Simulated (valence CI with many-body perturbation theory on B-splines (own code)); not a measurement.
# Forbidden lines of Rg⁹⁶⁺

Level of theory: valence CI with perturbative core correlation (CI+MBPT): five valence electrons over a frozen Dirac-Fock core [Ne], a basis of 11 s, 11 p, 10 d, 8 f, 5 g, 2 h functions for each j, with the one-electron correlation potential Σ1, the two-electron term Σ2, the three-electron term Σ3, Breit, model QED; selected CI, second order for the rest, scaled by the run's own slope (own B-spline code, finite nucleus).

No measured spectrum was set against this ion. As an estimate, large intervals hold to a few tenths of a per cent, small ones and those within an open d or f shell to about a per cent. Among the levels kept, up to 3900 cm⁻¹ of a level comes from second order outside the variational space, and about a tenth of that is noise between levels of different J, which matters for small intervals. The start configuration was taken from a lighter ion of the sequence.

Lines 1 to 50 of 70 in falling wavelength, among levels below 7203.7 eV, chosen from the decays that carry over 1 % of a level's rate. Wavelengths and rates use the calculated energies. Electric multipoles are in the length gauge, E1 and E2 with the static RPA response of the core. S is in atomic units (e²a₀⁴ for E2 and M2, e²a₀⁶ for E3), for M1 in squared Bohr magnetons. Weak lines are less certain than strong ones. Lines between different terms over intervals too small for the method are left out, as are lines whose strength nearly cancels.

Levels are named by their leading jj configuration (3d3/2^4 stands for four electrons in 3d with j = 3/2), which in mixed levels can hold well under half, so a name can repeat and another be missing. Letters in brackets count levels of one name in rising energy.

| λ vac (Å) | Upper | Lower | Type | A (s⁻¹) | S (a.u.) |
| --- | --- | --- | --- | --- | --- |
| 23.64 | (3s^2 3p1/2 3p3/2 3d5/2) J=9/2 | (3s^2 3p1/2 3p3/2 3d3/2) J=7/2 | M1 | 8.00e+08 | 3.92e+00 |
| 4.464 | (3s^2 3p1/2 3p3/2 3d5/2) J=7/2 [a] | (3s^2 3p1/2^2 3d5/2) J=5/2 | M1 | 1.02e+11 | 2.69e+00 |
| 4.464 | (3s^2 3p1/2 3p3/2 3d5/2) J=7/2 [a] | (3s^2 3p1/2^2 3d5/2) J=5/2 | E2 | 1.92e+09 | 2.44e-05 |
| 4.463 | (3s^2 3p3/2^2 3d5/2) J=7/2 | (3s^2 3p1/2 3p3/2 3d5/2) J=7/2 [b] | M1 | 1.53e+10 | 4.03e-01 |
| 4.461 | (3s^2 3p3/2^2 3d5/2) J=9/2 | (3s^2 3p1/2 3p3/2 3d5/2) J=7/2 [b] | M1 | 5.05e+10 | 1.66e+00 |
| 4.449 | (3s^2 3p3/2^2 3d5/2) J=9/2 | (3s^2 3p1/2 3p3/2 3d5/2) J=5/2 [b] | E2 | 6.86e+09 | 1.07e-04 |
| 4.435 | (3s^2 3p1/2 3p3/2 3d5/2) J=9/2 | (3s^2 3p1/2^2 3d5/2) J=5/2 | E2 | 1.45e+10 | 2.22e-04 |
| 4.429 | (3s^2 3p1/2 3p3/2 3d3/2) J=5/2 [a] | (3s^2 3p1/2^2 3d3/2) J=3/2 | M1 | 5.72e+10 | 1.11e+00 |
| 4.429 | (3s^2 3p1/2 3p3/2 3d3/2) J=5/2 [a] | (3s^2 3p1/2^2 3d3/2) J=3/2 | E2 | 7.04e+09 | 6.42e-05 |
| 4.426 | (3s^2 3p1/2 3p3/2 3d5/2) J=3/2 [a] | (3s^2 3p1/2^2 3d5/2) J=5/2 | M1 | 6.03e+10 | 7.76e-01 |
| 4.417 | (3s^2 3p1/2 3p3/2 3d5/2) J=5/2 [a] | (3s^2 3p1/2^2 3d5/2) J=5/2 | M1 | 6.39e+10 | 1.23e+00 |
| 4.414 | (3s^2 3p3/2^2 3d5/2) J=7/2 | (3s^2 3p1/2 3p3/2 3d5/2) J=5/2 [a] | M1 | 8.41e+10 | 2.14e+00 |
| 4.413 | (3s^2 3p1/2 3p3/2^2) J=3/2 | (3s^2 3p1/2^2 3p3/2) J=3/2 | M1 | 1.75e+11 | 2.23e+00 |
| 4.413 | (3s^2 3p1/2 3p3/2^2) J=3/2 | (3s^2 3p1/2^2 3p3/2) J=3/2 | E2 | 7.73e+09 | 4.62e-05 |
| 4.411 | (3s^2 3p1/2 3p3/2 3d3/2) J=1/2 [b] | (3s^2 3p1/2^2 3d3/2) J=3/2 | M1 | 7.61e+10 | 4.85e-01 |
| 4.409 | (3s^2 3p3/2^2 3d5/2) J=5/2 [a] | (3s^2 3p1/2 3p3/2 3d5/2) J=1/2 | E2 | 7.19e+09 | 6.42e-05 |
| 4.405 | (3s^2 3p3/2^2 3d5/2) J=5/2 [a] | (3s^2 3p1/2 3p3/2 3d5/2) J=3/2 [b] | M1 | 6.33e+10 | 1.20e+00 |
| 4.405 | (3s^2 3p3/2^2 3d5/2) J=5/2 [a] | (3s^2 3p1/2 3p3/2 3d5/2) J=3/2 [b] | E2 | 7.23e+09 | 6.42e-05 |
| 4.405 | (3s^2 3p3/2^2 3d5/2) J=7/2 | (3s^2 3p1/2 3p3/2 3d5/2) J=3/2 [a] | E2 | 1.01e+10 | 1.20e-04 |
| 4.401 | (3s^2 3p3/2^3) J=3/2 | (3s^2 3p1/2 3p3/2^2) J=1/2 | M1 | 4.37e+10 | 5.52e-01 |
| 4.401 | (3s^2 3p3/2^3) J=3/2 | (3s^2 3p1/2 3p3/2^2) J=1/2 | E2 | 9.63e+09 | 5.68e-05 |
| 4.401 | (3s^2 3p1/2 3p3/2 3d3/2) J=7/2 | (3s^2 3p1/2^2 3d3/2) J=3/2 | E2 | 1.62e+10 | 1.91e-04 |
| 4.396 | (3s^2 3p3/2^2 3d5/2) J=7/2 | (3s^2 3p1/2 3p3/2 3d5/2) J=9/2 | M1 | 2.04e+10 | 5.15e-01 |
| 4.396 | (3s^2 3p3/2^2 3d5/2) J=7/2 | (3s^2 3p1/2 3p3/2 3d5/2) J=9/2 | E2 | 1.28e+10 | 1.51e-04 |
| 4.394 | (3s^2 3p3/2^2 3d5/2) J=9/2 | (3s^2 3p1/2 3p3/2 3d5/2) J=9/2 | M1 | 7.20e+10 | 2.27e+00 |
| 4.394 | (3s^2 3p3/2^2 3d5/2) J=9/2 | (3s^2 3p1/2 3p3/2 3d5/2) J=9/2 | E2 | 1.44e+10 | 2.10e-04 |
| 4.388 | (3s^2 3p1/2 3p3/2^2) J=5/2 | (3s^2 3p1/2^2 3p3/2) J=3/2 | M1 | 2.92e+10 | 5.48e-01 |
| 4.388 | (3s^2 3p1/2 3p3/2^2) J=5/2 | (3s^2 3p1/2^2 3p3/2) J=3/2 | E2 | 2.73e+10 | 2.38e-04 |
| 4.380 | (3s^2 3p3/2^2 3d5/2) J=1/2 | (3s^2 3p1/2 3p3/2 3d5/2) J=5/2 [a] | E2 | 3.18e+10 | 9.14e-05 |
| 4.371 | (3s^2 3p3/2^2 3d5/2) J=1/2 | (3s^2 3p1/2 3p3/2 3d5/2) J=3/2 [a] | M1 | 1.58e+11 | 9.76e-01 |
| 4.368 | (3s^2 3p3/2^2 3d5/2) J=7/2 | (3s^2 3p1/2 3p3/2 3d5/2) J=7/2 [a] | M1 | 5.59e+10 | 1.38e+00 |
| 4.368 | (3s^2 3p3/2^2 3d5/2) J=7/2 | (3s^2 3p1/2 3p3/2 3d5/2) J=7/2 [a] | E2 | 5.11e+09 | 5.80e-05 |
| 4.366 | (3s^2 3p3/2^2 3d5/2) J=9/2 | (3s^2 3p1/2 3p3/2 3d5/2) J=7/2 [a] | M1 | 5.44e+10 | 1.68e+00 |
| 4.366 | (3s^2 3p3/2^2 3d5/2) J=9/2 | (3s^2 3p1/2 3p3/2 3d5/2) J=7/2 [a] | E2 | 1.20e+10 | 1.69e-04 |
| 4.359 | (3s^2 3p3/2^3) J=3/2 | (3s^2 3p1/2 3p3/2^2) J=5/2 | M1 | 4.50e+10 | 5.52e-01 |
| 4.359 | (3s^2 3p3/2^3) J=3/2 | (3s^2 3p1/2 3p3/2^2) J=5/2 | E2 | 4.20e+10 | 2.36e-04 |
| 4.346 | (3s^2 3p3/2^2 3d5/2) J=3/2 | (3s^2 3p1/2 3p3/2 3d5/2) J=5/2 [b] | M1 | 7.94e+10 | 9.67e-01 |
| 4.346 | (3s^2 3p1/2 3p3/2^2) J=1/2 | (3s^2 3p1/2^2 3p3/2) J=3/2 | M1 | 9.01e+10 | 5.48e-01 |
| 4.346 | (3s^2 3p1/2 3p3/2^2) J=1/2 | (3s^2 3p1/2^2 3p3/2) J=3/2 | E2 | 2.02e+10 | 5.60e-05 |
| 4.344 | (3s^2 3p1/2 3p3/2 3d5/2) J=3/2 [b] | (3s^2 3p1/2^2 3d5/2) J=5/2 | M1 | 5.70e+10 | 6.93e-01 |
| 4.334 | (3s^2 3p3/2^2 3d5/2) J=5/2 [b] | (3s^2 3p1/2 3p3/2 3d5/2) J=5/2 [b] | M1 | 8.84e+10 | 1.60e+00 |
| 4.334 | (3s^2 3p3/2^3) J=3/2 | (3s^2 3p1/2 3p3/2^2) J=3/2 | M1 | 1.80e+11 | 2.17e+00 |
| 4.334 | (3s^2 3p3/2^3) J=3/2 | (3s^2 3p1/2 3p3/2^2) J=3/2 | E2 | 8.08e+09 | 4.41e-05 |
| 4.332 | (3s^2 3p3/2^2 3d5/2) J=5/2 [a] | (3s^2 3p1/2 3p3/2 3d5/2) J=5/2 [a] | M1 | 1.15e+10 | 2.08e-01 |
| 4.323 | (3s^2 3p3/2^2 3d5/2) J=5/2 [a] | (3s^2 3p1/2 3p3/2 3d5/2) J=3/2 [a] | M1 | 1.37e+10 | 2.46e-01 |
| 4.315 | (3s^2 3p3/2^2 3d5/2) J=5/2 [a] | (3s^2 3p1/2 3p3/2 3d5/2) J=9/2 | E2 | 1.90e+10 | 1.53e-04 |
| 4.288 | (3s^2 3p3/2^2 3d5/2) J=5/2 [a] | (3s^2 3p1/2 3p3/2 3d5/2) J=7/2 [a] | M1 | 9.34e+10 | 1.64e+00 |
| 3.510 | (3s 3p1/2^2 3p3/2 3d3/2) J=5/2 [a] | (3s^2 3p1/2^2 3p3/2) J=3/2 | E2 | 2.34e+10 | 6.68e-05 |
| 3.499 | (3s 3p1/2^2 3d3/2^2) J=3/2 | (3s^2 3p1/2^2 3d3/2) J=3/2 | E2 | 2.05e+10 | 3.85e-05 |
| 3.491 | (3s 3p1/2^2 3p3/2 3d3/2) J=7/2 | (3s^2 3p1/2^2 3p3/2) J=3/2 | E2 | 3.80e+10 | 1.41e-04 |

Timing: the calculation behind this took 2.6 min (wall time) on one thread of Arm Neoverse V2. The host was shared with other jobs, which can slow a run.
